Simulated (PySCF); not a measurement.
# Running PySCF for Fr⁻

Input:

```python
from pyscf import gto, scf, mp

mol = gto.M(
    atom='Fr 0 0 0',
    basis='cc-pvdz-dk',
    charge=-1,
    spin=0,
    symmetry=True,
    verbose=3,
)
mf = scf.RHF(mol)
mf = mf.sfx2c1e()
mf.kernel()
mp.MP2(mf, frozen=34).kernel()
mf.dip_moment()
print('orbital energies (hartree):', mf.mo_energy[..., max(0, mol.nelec[1]-3):mol.nelec[0]+3].round(4))
```

```bash
$ OMP_NUM_THREADS=1 python input.py
```

It prints:

```
converged SCF energy = -24265.2893157977
E(RMP2) = -24265.3185324789  E_corr = -0.0292166811783734
E(SCS-RMP2) = -24265.318738426  E_corr = -0.0294226282442516
Dipole moment(X, Y, Z, Debye): -0.00000,  0.00000, -0.00000
orbital energies (hartree): [-0.4936 -0.4936 -0.0012  0.096   0.096   0.096 ]
```

In short: E(SCF) = -24265.289316 Eh, E(MP2) − E(SCF) = -0.02922 Eh.

Hardware: Intel Xeon Platinum 8559C, 1 thread, shared host. Wall time 23 s, peak memory 0.15 GiB.

The basis has no diffuse functions, which an anion needs.
